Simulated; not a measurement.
Kinetic energies: the exact non-interacting value of the Kohn-Sham orbitals and orbital-free approximations, as 100 (|E| - |E exact|)/|E exact|, negative where the magnitude is too small. Species: Rb [Kr] 5s1; Au+ [Xe] 4f14 5d10; Mc [Rn] 5f14 6d10 7s2 7p3; Pd [Kr] 4d10. Calculated with a radial shooting solver on a logarithmic mesh with Libxc functionals: non-relativistic Kohn-Sham, PBE, spin-polarised, spherical densities, point nucleus. Every spin shell is full or empty, so the densities are truly spherical. Functionals are evaluated on that one density, not self-consistently.

functional            Rb      Au+       Mc       Pd
exact (hartree)  2938.12  17864.5  43582.6  4937.64
Thomas-Fermi       -5.81    -4.65    -4.10    -5.43
TF + vW           +40.11   +30.91   +27.22   +37.28
TF + vW/9          -0.71    -0.69    -0.62    -0.68
TF + vW/5          +3.37    +2.47    +2.16    +3.12
LC94               +0.05    +0.01    +0.04    +0.07
APBEK              +0.13    +0.04    +0.05    +0.13
revAPBEK           +0.34    +0.17    +0.16    +0.32
Perdew 92          -0.70    -0.69    -0.62    -0.67
Thakkar            -0.48    -0.79    -0.87    -0.54
Pearson            -1.04    -0.85    -0.74    -0.94
LKT               +21.55   +15.98   +13.89   +19.81
PG1               +17.02   +12.46   +10.79   +15.58
DePristo-Kress     -0.07    -0.21    -0.21    -0.08
Ernzerhof          -0.37    -0.48    -0.45    -0.39

Timing: 4 timed runs behind this took 0.29 to 0.54 s of wall time each, on one thread (processor not recorded).
